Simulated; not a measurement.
Vertical singlet–triplet gap (eV) of eight silicon and germanium compounds: PBE beside CAM-B3LYP, computed with an electronic-structure code for isolated molecules in the bases named; differences from unrounded values. The eight are the first of their class met in an unordered collection, after screening for sound electronic states; none was chosen by its value. Functionals give these values as differences of separate SCF runs (ΔSCF), EOM-CCSD as a root; each molecule has one DFT geometry for both levels.

```
molecule                                                     basis  CAM-B3LYP
------------------------------------------------------  ----------  ---------
C3H13NSi2, SMILES C[SiH2]N[C@H](C)[SiH3]                 def2-SVPD       5.78
F₂H₅NSi₂, SMILES F[SiH](F)N[SiH3]                        def2-SVPD       6.68
Si(F)2(vinyl)(OH) (C2H4F2OSi), SMILES C(=C)[Si](O)(F)F   def2-SVPD       4.19
C3H11ClSi2, SMILES CC[Si@H](Cl)[SiH2]C                   def2-SVPD       5.78
FH₆NOSi₂, SMILES N([SiH2]F)[SiH2]O                       def2-SVPD       6.92
C₃H₅ClOSi, SMILES C=C=C(Cl)[SiH2]O                       def2-SVPD       4.25
CH6ClNSi3, SMILES Cl[Si@H]1C=N[SiH2][SiH2]1              def2-SVPD       2.69
C3H5NOSi, SMILES C([SiH2]C=O)C#N                        def2-TZVPD       2.54
```

Q: Estimate the PBE values and say how PBE differs from CAM-B3LYP over the set. (Estimate from the structure and the level; the computed values follow.)

A: 
```tsv
molecule	PBE	difference
C3H13NSi2, SMILES C[SiH2]N[C@H](C)[SiH3]	5.14	-0.64
F₂H₅NSi₂, SMILES F[SiH](F)N[SiH3]	6.00	-0.68
Si(F)2(vinyl)(OH) (C2H4F2OSi), SMILES C(=C)[Si](O)(F)F	4.29	0.10
C3H11ClSi2, SMILES CC[Si@H](Cl)[SiH2]C	5.08	-0.70
FH₆NOSi₂, SMILES N([SiH2]F)[SiH2]O	6.24	-0.68
C₃H₅ClOSi, SMILES C=C=C(Cl)[SiH2]O	4.03	-0.22
CH6ClNSi3, SMILES Cl[Si@H]1C=N[SiH2][SiH2]1	2.51	-0.18
C3H5NOSi, SMILES C([SiH2]C=O)C#N	2.46	-0.08
```
PBE lies below CAM-B3LYP in 7 and above it in 1 of the eight; the mean signed difference is -0.39 and the largest -0.70 eV.
